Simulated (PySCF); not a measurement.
Compound: ZrCp2Cl2, C10H10Cl2Zr (singlet state).
Bonds: Zr1–C2, Zr1–C3, Zr1–C4, Zr1–C5, Zr1–C6, Zr1–C12, Zr1–C13, Zr1–C14, Zr1–C15, Zr1–C16, Zr1–Cl22, Zr1–Cl23, C2–C3, C2–C6, C3–C4, C4–C5, C5–C6, C12–C13, C12–C16, C13–C14, C14–C15, C15–C16. Hydrogens: H7 on C2; H8 on C3; H9 on C4; H10 on C5; H11 on C6; H17 on C12; H18 on C13; H19 on C14; H20 on C15; H21 on C16.

Computed, not measured: PySCF, PBE0-D3(BJ)/def2-SVP geometry optimisation, gas phase, def2 core potentials past Kr.

What internal coordinates does the optimisation give?

```json
{"bond": "Zr1–C2, Zr1–C3", "length (Å)": "2.510"}
{"bond": "Zr1–C4, Zr1–C5, Zr1–C15", "length (Å)": "2.533"}
{"bond": "Zr1–C6, Zr1–C12, Zr1–C16", "length (Å)": "2.498"}
{"bond": "Zr1–C13, Zr1–C14", "length (Å)": "2.524"}
{"bond": "Zr1–Cl22, Zr1–Cl23", "length (Å)": "2.416"}
{"bond": "C2–C3 and 4 like bonds", "length (Å)": "1.411"}
{"bond": "C2–C6 and 4 like bonds", "length (Å)": "1.420"}
{"bond": "C2–H7 and 9 like bonds", "length (Å)": "1.089"}
```

Bonds in one row agree within 0.01 Å and their mean is given. A selection of angles:
```json
{"angle": "C2–Zr1–C3", "degrees": "32.7"}
{"angle": "C2–Zr1–C4", "degrees": "54.0"}
{"angle": "C2–Zr1–C12", "degrees": "77.1"}
{"angle": "C2–Zr1–C13", "degrees": "107.8"}
{"angle": "C2–Zr1–C14", "degrees": "128.9"}
{"angle": "C2–Zr1–Cl22", "degrees": "117.9"}
{"angle": "C2–Zr1–Cl23", "degrees": "125.8"}
{"angle": "C3–Zr1–C12", "degrees": "104.2"}
{"angle": "C3–Zr1–C13", "degrees": "136.8"}
{"angle": "C3–Zr1–C14", "degrees": "142.1"}
{"angle": "C3–Zr1–C15", "degrees": "110.1"}
{"angle": "C3–Zr1–C16", "degrees": "90.2"}
{"angle": "C3–Zr1–Cl22", "degrees": "86.0"}
{"angle": "C3–Zr1–Cl23", "degrees": "131.5"}
{"angle": "C4–Zr1–C5", "degrees": "32.2"}
{"angle": "C4–Zr1–C12", "degrees": "131.1"}
{"angle": "C4–Zr1–C13", "degrees": "157.8"}
{"angle": "C4–Zr1–C14", "degrees": "168.3"}
{"angle": "C4–Zr1–C16", "degrees": "122.9"}
{"angle": "C4–Zr1–Cl22", "degrees": "79.9"}
{"angle": "C4–Zr1–Cl23", "degrees": "100.3"}
{"angle": "C5–Zr1–C12", "degrees": "116.5"}
{"angle": "C5–Zr1–C14", "degrees": "159.3"}
{"angle": "C5–Zr1–C15", "degrees": "161.6"}
{"angle": "C5–Zr1–Cl22", "degrees": "106.8"}
{"angle": "C6–Zr1–C12", "degrees": "84.2"}
{"angle": "C6–Zr1–C14", "degrees": "135.7"}
{"angle": "C6–Zr1–C15", "degrees": "132.6"}
{"angle": "C6–Zr1–C16", "degrees": "100.1"}
{"angle": "C6–Zr1–Cl22", "degrees": "133.9"}
{"angle": "C6–Zr1–Cl23", "degrees": "93.0"}
{"angle": "C13–Zr1–Cl22", "degrees": "122.1"}
{"angle": "C14–Zr1–Cl22", "degrees": "89.6"}
{"angle": "C16–Zr1–Cl22", "degrees": "102.8"}
{"angle": "Cl22–Zr1–Cl23", "degrees": "98.7"}
{"angle": "Zr1–C2–C3", "degrees": "73.6"}
{"angle": "Zr1–C2–H7", "degrees": "119.3"}
{"angle": "C3–C2–C6", "degrees": "108.0"}
{"angle": "C3–C2–H7", "degrees": "126.0"}
{"angle": "Zr1–C3–C4", "degrees": "74.6"}
{"angle": "Zr1–C3–H8", "degrees": "117.8"}
{"angle": "Zr1–C5–C6", "degrees": "72.2"}
```

Torsions: C2–Zr1–C4–C3 -37° (synclinal); C2–Zr1–C5–C4 -78° (synclinal); C2–Zr1–C12–C13 -160° (antiperiplanar); C2–Zr1–C13–C12 21° (synperiplanar); C2–Zr1–C14–C13 -58° (synclinal); C2–Zr1–C15–C14 -137° (anticlinal); C2–Zr1–C16–C12 -86° (synclinal). The mirror-image conformer, all signs reversed, is as good.

The 10 C–Zr bonds span 2.497 Å (Zr1–C16) to 2.535 Å (Zr1–C5), a spread of 0.038 Å. Zr1 (zirconium bonded to 10 C and 2 Cl) has angles from 32.2° to 168.3°.

Point group: near Cs, missed by 0.40 Å at most; the miss may be what the optimiser left on a soft mode. No PBE0-D3(BJ)/def2-SVP frequencies stand behind this structure, so it isn't proved a minimum.

Time: 10 min; peak memory 1.8 GiB. Hardware: AMD EPYC 9R14, one thread, no GPU, on a shared host. These figures are those of the optimisation.
